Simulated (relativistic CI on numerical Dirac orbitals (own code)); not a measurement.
Line list: Electric-dipole lines, Og7+

Computed by Dirac-Coulomb-Breit CI, separate exchange-only KLI orbitals for each configuration, model QED, unscaled Slater integrals (own radial code, finite nucleus).

Configuration list (outside the closed core [Rn] 5f14): 6d10 7s, 6d9 7s2, 6d10 7p, 6d10 7d, 6d9 7s 6f, 6d9 7s 7p, 6d10 7f, 6d10 6f, 6d10 7g, 6d10 8s, 6d9 7s 6g, 6d10 8p, 6d9 7s 7d, 6d9 7s 8s, 6d10 5g, 6d10 9s, 6d9 7s 8p, 6d10 6g, 6d10 9p, 6d9 7s 5g. Double excitations out of closed p, d and f shells are left out; levels of such configurations are missing from the list, as are those of other unlisted configurations, and high levels can miss mixing partners.

```tsv
λ vac (nm)	Lower	Upper	A (s⁻¹)	E lower (cm⁻¹)	E upper (cm⁻¹)
15.926	6d10 7s 2S_1/2 [1]	6d10 9p 2P°_3/2 [148]	3.37e+11	0	627885
16.183	6d10 7s 2S_1/2 [1]	6d9 7s 8p 2P°_1/2 [141]	6.37e+11	0	617921
16.195	6d10 7s 2S_1/2 [1]	6d9 7s 8p 2P°_3/2 [139]	1.98e+11	0	617472
16.669	6d10 7s 2S_1/2 [1]	6d9 7s 8p 2P°_3/2 [130]	1.65e+11	0	599927
17.344	6d10 7s 2S_1/2 [1]	6d9 7s 6f 2P°_3/2 [124]	7.80e+11	0	576564
17.369	6d10 7s 2S_1/2 [1]	6d9 7s 6f 2P°_1/2 [123]	8.31e+11	0	575722
21.252	6d10 7s 2S_1/2 [1]	6d9 7s 6f 4D°_3/2 [57]	4.44e+10	0	470535
33.352	6d9 7s 7p 4P°_5/2 [5]	6d9 7s 7d 4F_7/2 [61]	2.26e+10	188366	488195
33.575	6d9 7s 7p 4P°_5/2 [5]	6d9 7s 7d 4D_5/2 [60]	2.23e+10	188366	486206
33.788	6d9 7s 7p 4F°_3/2 [9]	6d9 7s 7d 4G_5/2 [96]	3.39e+10	245712	541677
34.319	6d9 7s 7p 4P°_5/2 [5]	6d9 7s 7d 4S_3/2 [58]	3.40e+10	188366	479748
34.765	6d9 7s 7p 2F°_5/2 [7]	6d9 7s 8s 4D_7/2 [68]	1.45e+10	208417	496066
34.769	6d9 7s 7p 2F°_5/2 [11]	6d9 7s 7d 2G_7/2 [104]	2.69e+10	263430	551044
35.141	6d9 7s 7p 2F°_5/2 [7]	6d9 7s 8s 4D_7/2 [65]	1.98e+10	208417	492988
35.196	6d9 7s 7p 4F°_7/2 [6]	6d9 7s 7d 4F_7/2 [61]	1.26e+10	204071	488195
35.446	6d9 7s 7p 4F°_7/2 [6]	6d9 7s 7d 4G_9/2 [59]	3.42e+10	204071	486191
35.875	6d10 7p 2P°_1/2 [3]	6d10 7d 2D_3/2 [28]	3.32e+10	119807	398550
36.457	6d9 7s2 2D_5/2 [2]	6d10 6f 2F°_7/2 [23]	2.34e+10	90978	365276
36.568	6d9 7s2 2D_3/2 [4]	6d9 7s 7p 2D°_3/2 [34]	4.95e+10	146124	419586
36.672	6d9 7s2 2D_5/2 [2]	6d9 7s 7p 2D°_5/2 [22]	4.74e+10	90978	363668
37.117	6d9 7s2 2D_3/2 [4]	6d9 7s 7p 2F°_5/2 [32]	4.42e+10	146124	415540
37.612	6d9 7s2 2D_5/2 [2]	6d9 7s 7p 2P°_3/2 [21]	4.51e+10	90978	356848
37.640	6d9 7s2 2D_3/2 [4]	6d9 7s 7p 2P°_1/2 [31]	4.52e+10	146124	411800
38.678	6d9 7s2 2D_5/2 [2]	6d10 6f 2F°_7/2 [19]	2.25e+10	90978	349520
51.798	6d10 6f 2F°_7/2 [19]	6d10 5g 2G_9/2 [98]	8.26e+09	349520	542577
52.918	6d9 7s 6f 4H°_9/2 [40]	6d9 7s 5g 4I_11/2 [147]	1.42e+10	438643	627614
53.097	6d9 7s 6f 4H°_11/2 [38]	6d9 7s 5g 4I_13/2 [145]	1.56e+10	434244	622579
53.277	6d9 7s 6f 4F°_9/2 [43]	6d9 7s 5g 4G_11/2 [153]	1.31e+10	442141	629840
53.407	6d9 7s 6f 4H°_13/2 [37]	6d9 7s 5g 4I_15/2 [142]	1.70e+10	431464	618704
53.553	6d9 7s 6f 2G°_9/2 [48]	6d9 7s 5g 2H_11/2 [158]	1.48e+10	449425	636154
53.808	6d10 6f 2F°_5/2 [20]	6d10 5g 2G_7/2 [97]	1.48e+10	355946	541790
53.983	6d9 7s 6f 2H°_11/2 [74]	6d9 7s 5g 2I_13/2 [179]	1.63e+10	500495	685738
54.749	6d9 7s 6f 4G°_11/2 [45]	6d9 7s 5g 2I_13/2 [151]	1.03e+10	446392	629043
56.401	6d10 6f 2F°_7/2 [23]	6d10 5g 2G_9/2 [98]	1.01e+10	365276	542577
58.806	6d9 7s 7p 4D°_7/2 [16]	6d9 7s 7d 2G_9/2 [86]	7.12e+09	338909	508960
59.178	6d9 7s 7p 4F°_9/2 [14]	6d9 7s 7d 4G_11/2 [70]	1.74e+10	327591	496572
59.871	6d9 7s 7p 2F°_7/2 [27]	6d9 7s 7d 2G_9/2 [117]	1.66e+10	396015	563041
60.196	6d9 7s 7p 2D°_5/2 [15]	6d9 7s 7d 2F_7/2 [80]	6.32e+09	337917	504040
60.947	6d9 7s 7p 4D°_7/2 [16]	6d9 7s 7d 4F_9/2 [79]	6.45e+09	338909	502985
61.058	6d9 7s 7p 4D°_5/2 [26]	6d9 7s 7d 2G_7/2 [114]	9.42e+09	394737	558517
63.682	6d10 7p 2P°_3/2 [10]	6d10 7d 2D_5/2 [30]	1.28e+10	254685	411716
66.591	6d9 7s 7p 2D°_5/2 [22]	6d9 7s 7d 2F_7/2 [92]	7.32e+09	363668	513838
66.600	6d9 7s 7p 2D°_5/2 [22]	6d9 7s 8s 2D_5/2 [91]	9.26e+09	363668	513818
69.474	6d10 7d 2D_5/2 [30]	6d10 7f 2F°_7/2 [109]	1.25e+10	411716	555655
88.423	6d9 7s2 2D_5/2 [2]	6d9 7s 7p 4F°_7/2 [6]	1.34e+09	90978	204071
```

Terms are leading LS components. Brackets give the number of a level in order of energy, since labels repeat. The list gives strong lines, with weight on those to low levels, without lines whose two gauges differ by over a factor of 2.5. Levels whose partners in the same complex of configurations lie outside the list can be far off, and so can their lines. Rates are taken at the computed energies, electric ones in the length gauge.

At this charge configurations can still be misplaced by up to about 7 % of their energy. Levels and lines within the n = 5 or 6 shells can be off by up to 10 % or somewhat more, and those that change n by about 2 %, since core polarisation is missing.

LS names give the leading component of a level, which can be under half, so a name can repeat, a term be missing and a line seem to break the LS rules.

Run time: the run behind this took 3.4 s of wall time on one thread of AMD EPYC 7B13 (Zen 3). The host was shared with other jobs.
